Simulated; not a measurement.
`F/C=N\B[SiH3]`. Charge 0, multiplicity 1.

```xyz
10

F    -1.080    2.533    1.361
C    -0.239    1.515    1.578
N     0.275    0.885    0.660
B     0.790    0.181   -0.382
Si   -0.192   -1.431   -1.102
H    -0.089    1.347    2.642
H     1.836    0.540   -0.843
H    -0.510   -1.231   -2.544
H    -1.462   -1.699   -0.373
H     0.672   -2.641   -0.998
```

List the harmonic frequencies (cm⁻¹, unscaled) at PBE0-D4/def2-TZVP. (An estimate is asked.)

Computed: 65, 87, 130, 225, 369, 486, 525, 636, 687, 792, 886, 934, 937, 944, 986, 1094, 1234, 1398, 1968, 2205, 2210, 2217, 2599, 3175.

Is this a minimum?

Yes, all 24 modes are real.

Give the ideal-gas thermochemistry at 298.15 K and 1 bar (rigid rotor, harmonic oscillator; point group C1, symmetry number 1).

Zero-point energy 160.2 kJ/mol; H(298) − E = 181.1 kJ/mol; entropy 348.2 J/(mol·K), of which translation 164.8, rotation 112.6, vibration 70.8; G(298) − E = 77.3 kJ/mol. Modes under 100 cm⁻¹ are hindered rotations or soft bends, so the harmonic entropy is rough.

Rotational constants (cm⁻¹)?

0.4168, 0.04929, 0.0469.

Wall-clock times of runs on this molecule (10 atoms): PBE0-D4/def2-TZVP relaxation, 53 s; PBE0-D4/def2-TZVP vibrational analysis, 1.8 min. They ran on 4 threads of Arm Neoverse V1. The hosts were shared, and the program was a development build.
